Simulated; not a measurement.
Reactions of H₆InNSi (`N[SiH2][InH2]`).

Isolated molecules relaxed with PBE0-D4/def2-TZVP; ΔE leaves out vibrations. CCSD(T)/CBS is the MP2 limit (def2-TZVPP, def2-QZVPP) plus CCSD(T) − MP2 in def2-TZVPP, frozen cores. This one scheme is used for every species. DFT in def2-TZVPP. No spin–orbit coupling; open shells (•) take unrestricted orbitals. def2 core potentials past Kr. For In outer-core shells are correlated without core-valence functions, which leaves a few kJ/mol of doubt a bond. One conformer a species, not always the lowest.

```
                                                                     reaction  CCSD(T)/CBS(def2) (kcal/mol)
                                `N[SiH2][InH2]` + NH₃ → `N[SiH2]N` + `[InH3]`                          -9.2
                          `N[SiH2][InH2]` + ethanol → `CCO[SiH2]N` + `[InH3]`                         -21.3
`N[SiH2][InH2]` + `[SiH3]C1O[SiH2]O1` → `[SiH3][SiH2][InH2]` + `NC1O[SiH2]O1`                           3.5
                                     `N[SiH2][InH2]` → `[InH2]`• + `N[SiH2]`•                             ?
```

(1) Fill in the missing values. (Estimate.)

Largest T1 diagnostic: 0.018, for `[InH2]`•.

## Answers

(1) Computed: `N[SiH2][InH2]` → `[InH2]`• + `N[SiH2]`•: +64.6 kcal/mol.

Wall times of runs on species here (3 to 14 atoms): PBE0-D4/def2-TZVPP single point (11 runs), 0.46 to 4.4 s each; PBE0-D4/def2-TZVP vibrational analysis (8 runs), 7.5 s to 3 min each. They ran on 2 to 4 threads of various AMD EPYC and Arm Neoverse processors (where recorded). Some hosts were shared, and the program was a development build.
